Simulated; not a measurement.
Isolated molecules relaxed with PBE0-D4/def2-TZVP; ΔE leaves out vibrations. CBS: MP2 limit from def2 TZ/QZ plus the TZ coupled-cluster correction, frozen cores. Functionals use def2-TZVPP. B3LYP here is the variant with VWN-RPA as its local correlation; programs differ in this. HSE06 is defined as in plane-wave codes. For Br outer-core shells are correlated without core-valence functions, which leaves a few kJ/mol of doubt a bond. Scalar relativity is left out up to krypton. One conformer a species, not always the lowest.

Consider the redistribution: `C[S][Zn][Cl]` + `[Br][Zn][Br]` → `[Cl][Zn][Br]` + `C[S][Zn][Br]`.

`C[S][Zn][Cl]`:

```xyz
7

C     0.928    0.110    0.754
S     0.681    0.584   -0.991
Zn   -1.335   -0.071   -1.355
Cl   -3.302   -0.704   -1.726
H     0.237    0.628    1.416
H     1.944    0.418    1.005
H     0.848   -0.966    0.897
```

`[Br][Zn][Br]`:

Z-matrix (Å, degrees):
```
Zn
Br 1 2.225
Br 1 2.225 2 179.9
```

`[Cl][Zn][Br]`:

Cartesian coordinates in Å:
```
Cl -1.698 1.263 0.255
Zn -0.035 0.026 0.005
Br 1.734 -1.289 -0.261
```

`C[S][Zn][Br]`:

Cartesian coordinates in Å:
```
C 0.281 -0.970 -0.682
S -0.342 -0.805 1.025
Zn -0.497 1.333 1.244
Br -0.663 3.551 1.487
H -0.421 -0.566 -1.410
H 1.256 -0.502 -0.804
H 0.387 -2.040 -0.860
```

```json
{"level": "LDA (SPW92)", "ΔE (kJ/mol)": "0.8", "difference from CCSD(T)/CBS": "0.3"}
{"level": "PBE-D4", "ΔE (kJ/mol)": "1.0", "difference from CCSD(T)/CBS": "0.5"}
{"level": "BLYP-D4", "ΔE (kJ/mol)": "1.3", "difference from CCSD(T)/CBS": "0.8"}
{"level": "B97M-V", "ΔE (kJ/mol)": "0.9", "difference from CCSD(T)/CBS": "0.4"}
{"level": "PBE0-D4", "ΔE (kJ/mol)": "0.9", "difference from CCSD(T)/CBS": "0.4"}
{"level": "B3LYP-D4", "ΔE (kJ/mol)": "1.1", "difference from CCSD(T)/CBS": "0.6"}
{"level": "r2SCAN0-D4", "ΔE (kJ/mol)": "0.8", "difference from CCSD(T)/CBS": "0.3"}
{"level": "HSE06-D4", "ΔE (kJ/mol)": "0.9", "difference from CCSD(T)/CBS": "0.4"}
{"level": "BHLYP-D4", "ΔE (kJ/mol)": "1.2", "difference from CCSD(T)/CBS": "0.7"}
{"level": "ωB97X-V", "ΔE (kJ/mol)": "0.8", "difference from CCSD(T)/CBS": "0.3"}
{"level": "ωB97M-V", "ΔE (kJ/mol)": "0.8", "difference from CCSD(T)/CBS": "0.3"}
{"level": "B2PLYP", "ΔE (kJ/mol)": "0.7", "difference from CCSD(T)/CBS": "0.2"}
{"level": "PBE-QIDH", "ΔE (kJ/mol)": "0.6", "difference from CCSD(T)/CBS": "0.1"}
{"level": "PBE", "ΔE (kJ/mol)": "0.9", "difference from CCSD(T)/CBS": "0.4"}
{"level": "revPBE", "ΔE (kJ/mol)": "0.9", "difference from CCSD(T)/CBS": "0.4"}
{"level": "BLYP", "ΔE (kJ/mol)": "1.0", "difference from CCSD(T)/CBS": "0.5"}
{"level": "r2SCAN", "ΔE (kJ/mol)": "0.9", "difference from CCSD(T)/CBS": "0.4"}
{"level": "PBE0", "ΔE (kJ/mol)": "0.8", "difference from CCSD(T)/CBS": "0.3"}
{"level": "B3LYP", "ΔE (kJ/mol)": "0.9", "difference from CCSD(T)/CBS": "0.4"}
{"level": "r2SCANh", "ΔE (kJ/mol)": "0.8", "difference from CCSD(T)/CBS": "0.3"}
{"level": "r2SCAN0", "ΔE (kJ/mol)": "0.8", "difference from CCSD(T)/CBS": "0.3"}
{"level": "HSE06", "ΔE (kJ/mol)": "0.8", "difference from CCSD(T)/CBS": "0.3"}
{"level": "BHLYP", "ΔE (kJ/mol)": "1.0", "difference from CCSD(T)/CBS": "0.5"}
{"level": "CAM-B3LYP", "ΔE (kJ/mol)": "0.9", "difference from CCSD(T)/CBS": "0.4"}
{"level": "LC-ωPBE", "ΔE (kJ/mol)": "0.8", "difference from CCSD(T)/CBS": "0.3"}
{"level": "RPA@PBE/def2-TZVPP", "ΔE (kJ/mol)": "0.3", "difference from CCSD(T)/CBS": "-0.2"}
{"level": "HF/def2-SVP", "ΔE (kJ/mol)": "0.4", "difference from CCSD(T)/CBS": "-0.1"}
{"level": "CCSD/def2-SVP", "ΔE (kJ/mol)": "-0.1", "difference from CCSD(T)/CBS": "-0.6"}
{"level": "CCSD(T)/def2-SVP", "ΔE (kJ/mol)": "-0.2", "difference from CCSD(T)/CBS": "-0.7"}
{"level": "HF/def2-TZVPP", "ΔE (kJ/mol)": "0.5", "difference from CCSD(T)/CBS": "0.0"}
{"level": "MP2/def2-TZVPP", "ΔE (kJ/mol)": "0.4", "difference from CCSD(T)/CBS": "-0.1"}
{"level": "SCS-MP2/def2-TZVPP", "ΔE (kJ/mol)": "0.4", "difference from CCSD(T)/CBS": "-0.1"}
{"level": "CCSD/def2-TZVPP", "ΔE (kJ/mol)": "0.4", "difference from CCSD(T)/CBS": "-0.1"}
{"level": "CCSD(T)/def2-TZVPP", "ΔE (kJ/mol)": "0.3", "difference from CCSD(T)/CBS": "-0.2"}
{"level": "HF/def2-QZVPP", "ΔE (kJ/mol)": "0.5", "difference from CCSD(T)/CBS": "0.0"}
{"level": "MP2/def2-QZVPP", "ΔE (kJ/mol)": "0.5", "difference from CCSD(T)/CBS": "0.0"}
{"level": "SCS-MP2/def2-QZVPP", "ΔE (kJ/mol)": "0.5", "difference from CCSD(T)/CBS": "0.0"}
{"level": "HF/CBS(def2)", "ΔE (kJ/mol)": "0.5", "difference from CCSD(T)/CBS": "0.0"}
{"level": "MP2/CBS(def2)", "ΔE (kJ/mol)": "0.6", "difference from CCSD(T)/CBS": "0.1"}
{"level": "CCSD/CBS(def2)", "ΔE (kJ/mol)": "0.6", "difference from CCSD(T)/CBS": "0.1"}
{"level": "CCSD(T)/CBS", "ΔE (kJ/mol)": "0.5", "difference from CCSD(T)/CBS": "0"}
```

Largest T1 diagnostic among the species: 0.013.

Leaving LDA and LC-ωPBE aside and taking each functional with its dispersion term where it has one, the values, not all of them listed here, spread over 0.8 kJ/mol, from PBE-QIDH to revPBE-D4.

CCSD(T)/CBS has its own doubt, a few kJ/mol and more with outer-core shells, so smaller differences from it don't rank the levels.

Wall times of runs on species here (3 to 7 atoms): revPBE-D4/def2-TZVPP single point (4 runs), 0.85 to 1.6 s each; PBE-D4/def2-TZVPP single point (4 runs), 1.1 to 1.9 s each; BHLYP-D4/def2-TZVPP single point (4 runs), 1.8 to 3.6 s each; r2SCAN0-D4/def2-TZVPP single point (4 runs), 3.1 to 4.8 s each; wB97M-V/def2-TZVPP single point (4 runs), 5.5 to 10 s each; PBE0-D4/def2-TZVP vibrational analysis (4 runs), 22 to 73 s each. They ran on 2 to 4 threads of various Arm Neoverse and Intel Xeon processors (where recorded). Some hosts were shared, so the times are rough. The program was a development build.
